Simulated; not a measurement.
No62+, configuration [Kr] 4d4 (the NIST ground configuration). All-electron calculation, Dirac Kohn-Sham, PBE, spin-unpolarised, spherical densities, point nucleus; open shells are shared between the two j in proportion to 2j + 1. Program: a radial shooting solver on a logarithmic mesh with Libxc functionals.

Normalised radial functions P(r) = r R(r) (large component), r in bohr:

r           4s1/2
0.000891   0.4248
0.001005   0.4529
0.001133   0.4818
0.001277   0.5113
0.001429   0.5390
0.001611   0.5687
0.001816   0.5977
0.002048   0.6255
0.002309   0.6513
0.002603   0.6743
0.002911   0.6922
0.003283   0.7063
0.003701   0.7139
0.004173   0.7132
0.004705   0.7025
0.005305   0.6798
0.005934   0.6459
0.00669    0.5942
0.007543   0.5245
0.008505   0.4354
0.009589   0.3256
0.01073    0.2044
0.01209    0.0554
0.01363   -0.1109
0.01537   -0.2900
0.01733   -0.4747
0.01954   -0.6552
0.02186   -0.8086
0.02465   -0.9423
0.02779   -1.0273
0.03133   -1.0457
0.03533   -0.9813
0.03983   -0.8221
0.04455   -0.5847
0.05023   -0.2425
0.05664    0.1679
0.06386    0.6072
0.072      1.0194
0.08053    1.3208
0.0908     1.4895
0.1024     1.4424
0.1154     1.1489
0.1301     0.6194
0.1467    -0.0870
0.1641    -0.8144
0.1851    -1.5437
0.2086    -2.0957
0.2352    -2.3764
0.2652    -2.3543
0.2991    -2.0701
0.3345    -1.6545
0.3771    -1.1617
0.4252    -0.7212
0.4794    -0.3921
0.5406    -0.1844
0.6095    -0.0738
0.6817    -0.0267
0.7686    -0.0074
0.8667    -0.0017

4s1/2: eigenvalue -5192.7 eV, 3 radial nodes at r = 0.0126, 0.0540, 0.145 bohr, <r> = 0.250 bohr, 90 % of the charge inside 0.356 bohr.

The calculation behind this took 0.11 s (wall time) on one thread (processor not recorded).
